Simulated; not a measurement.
As V, 29 electrons, occupied as [Ar] 3d10 4s1 (the NIST ground configuration).

Calculated with a radial shooting solver on a logarithmic mesh with Libxc functionals: Dirac Kohn-Sham, exchange-only PBE, spin-unpolarised, spherical densities, finite nucleus; Fermi nuclear charge, rms radius 4.0968 fm.

Energy parts (hartree):
| part | energy |
|---|---|
| total | -2255.59479 |
| kinetic | 2307.90718 |
| electron-nucleus | -5393.89334 |
| Hartree | 911.32734 |
| exchange | -80.93597 |

Orbitals (lengths in bohr, moments of r in powers of bohr):
1s1/2: occ. 2; eigenvalue (hartree) -432.4303; <r^4> 0.00001999
2s1/2: occ. 2; eigenvalue (hartree) -56.42632; <r^4> 0.004067
2p1/2: occ. 2; eigenvalue (hartree) -50.61425; <r^4> 0.002834
2p3/2: occ. 4; eigenvalue (hartree) -49.26958; <r^4> 0.003039
3s1/2: occ. 2; eigenvalue (hartree) -8.77910; <r^4> 0.2717
3p1/2: occ. 2; eigenvalue (hartree) -6.82501; <r^4> 0.3256
3p3/2: occ. 4; eigenvalue (hartree) -6.63977; <r^4> 0.3483
3d3/2: occ. 4; eigenvalue (hartree) -3.29194; <r^4> 0.6851
3d5/2: occ. 6; eigenvalue (hartree) -3.26475; <r^4> 0.7026
4s1/2: occ. 1; eigenvalue (hartree) -2.06827; <r^4> 15.38
4p1/2: occ. 0; eigenvalue (hartree) -1.63013; <r^4> 25.37
4p3/2: occ. 0; eigenvalue (hartree) -1.61002; <r^4> 26.54
4d3/2: occ. 0; eigenvalue (hartree) -1.00033; <r^4> 85.11
4d5/2: occ. 0; eigenvalue (hartree) -0.99804; <r^4> 85.94
5s1/2: occ. 0; eigenvalue (hartree) -0.90371; <r^4> 257.5

The highest occupied level is 4s1/2 at -56.280 eV. Summed over all electrons, <r^2> = 12.63 bohr^2, which gives a Langevin (diamagnetic) susceptibility term of -10 x 10^-6 cm^3/mol. The electron density at the nucleus is 3.555e+04 e/bohr^3. The density falls to 0.001 e/bohr^3 at r = 2.85 bohr. For comparison, the ionisation energy in NIST's Atomic Spectra Database is 62.8 eV (measured). In exact Kohn-Sham theory the highest level is minus the ionisation energy, but local and semilocal functionals leave it too shallow, through self-interaction and a potential that decays too fast; potentials with the right tail come closer.

Run on one thread of a shared host, so times are rough (Arm Neoverse V2): 0.1 s of CPU time, 0.1 s wall, 16 iterations on 2189 mesh points.

Beside tabulated values, note that spin-unpolarised runs miss the spin-polarisation part of the exchange energy of open shells.
